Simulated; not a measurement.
Program: an electronic-structure code. Geometries: PBE0-D4/def2-TZVP. ΔE: electronic, gas phase. CCSD(T)/CBS is the MP2 limit (def2-TZVPP, def2-QZVPP) plus CCSD(T) − MP2 in def2-TZVPP, frozen cores. Functionals use def2-TZVPP. B3LYP here is the variant with VWN-RPA as its local correlation; programs differ in this. Elements past krypton have def2 core potentials. For Br, Sn outer-core shells are correlated without core-valence functions, which leaves a few kJ/mol of doubt a bond. Scalar relativity is left out up to krypton. One conformer a species, not always the lowest.

Consider the substitution at a C–Si bond: `C[SiH](Cl)[SnH3]` + `NBCBr` → `CNBCBr` + `Cl[SiH2][SnH3]`.

| level | ΔE (kJ/mol) |
| --- | --- |
| B3LYP-D4 | 88.4 |
| MP2/CBS(def2) | 98.2 |

(1) What does CCSD(T)/CBS give? (An estimate is asked.)

Largest T1 diagnostic among the species: 0.012.

## Answers

(1) The program gave: +91.9 kJ/mol. The listed levels differ from it by -3.5, 6.3 kJ/mol.

In def2-TZVPP, CCSD(T) changes the Hartree–Fock value by +6.6 kJ/mol (the triples alone add +0.7 kJ/mol) and MP2 changes it by +12.9 kJ/mol.

CCSD(T)/CBS has its own doubt, a few kJ/mol and more with outer-core shells, so smaller differences from it don't rank the levels.

Wall times of runs on species here (8 to 12 atoms): PBE0-D4/def2-TZVPP single point (4 runs), 2.6 to 4.2 s each; CCSD(T)/def2-TZVPP single point (4 runs), 1.8 to 7.2 min each. They ran on 2 to 4 threads of Arm Neoverse V1. The hosts were shared, so the times are rough. The program was a development build.
